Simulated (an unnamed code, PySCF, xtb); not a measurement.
Stretching the N5–H6 bond in AlH6N (SMILES N.[AlH3]) (multiplicity 1 held, fragments rigid). Energies count from the point at 1.016 Å.
Geometry at that point (charge 0, multiplicity 1):
```tsv
atom	x (Å)	y (Å)	z (Å)
Al	-0.6463	-0.1085	0.4767
H	0.0671	-0.8154	1.7178
H	-1.0928	1.4142	0.6527
H	-1.5252	-1.0271	-0.4891
N	1.0080	0.1692	-0.7435
H	0.7469	0.6228	-1.6143
H	1.4448	-0.7187	-0.9734
H	1.7049	0.7502	-0.2863
```

R- and RO- levels are restricted; in cc, def2 and unpolarised 6-31G sets they are followed outwards from rest. Active spaces are followed from a long bond inwards. Curves can end on different states.

Correlated levels freeze the cores. Rows in 6-31G* carry no dispersion term and start afresh at each structure (6-31G* with six Cartesian d functions).

Codes used: unnamed code (Gaussian orbitals); PySCF for 6-31G* rows; xtb for the GFN methods. Values without a source in brackets are computed. The GFN methods have no spin term and hold the electronic entropy of 300 K.

Energies in kJ/mol.

| R (Å) | GFN2-xTB | R-HF/6-31G* | R-HF/cc-pV(T+d)Z | R-CCSD(T)/cc-pV(T+d)Z | CASSCF(2,2)/cc-pV(T+d)Z | FIC-MRCISD+Q on CASSCF(2,2)/cc-pV(T+d)Z |
|---|---|---|---|---|---|---|
| 0.813 | 140 | 136 | 127 | 138 | 141 | 137 |
| 0.914 | 27 | 24 | 21 | 27 | 28 | 26 |
| 1.016 | 0 | 0 | 0 | 0 | 0 | 0 |
| 1.118 | ? | 24 | 25 | 18 | 16 | 19 |
| 1.219 | ? | 72 | 73 | 59 | 55 | 60 |
| 1.372 | 113 | 163 | 165 | 138 | 129 | 139 |
| 1.524 | 180 | 258 | 262 | 219 | 204 | 220 |
| 1.778 | 277 | 408 | 413 | 336 | 309 | 337 |
| 2.032 | 347 | 536 | 540 | 419 | 380 | 419 |
| 2.337 | ? | 662 | 661 | 474 | 426 | 475 |
| 2.743 | 446 | 786 | 781 | 495 | 450 | 505 |
| 3.251 | 473 | 890 | 880 | 485 | 458 | 515 |

**Question.** What belongs in the gaps?

**Answer.** 
- 2.337, GFN2-xTB: 402
- 1.118, GFN2-xTB: 15
- 1.219, GFN2-xTB: 49

Doubts at one or more of the structures used: a restricted determinant that unrestricted orbitals would lower (R-HF/6-31G*, R-HF/cc-pV(T+d)Z, R-CCSD(T)/cc-pV(T+d)Z); other coupled-cluster roots lie near (R-CCSD(T)/cc-pV(T+d)Z).

The unnamed code is a first-principles code.
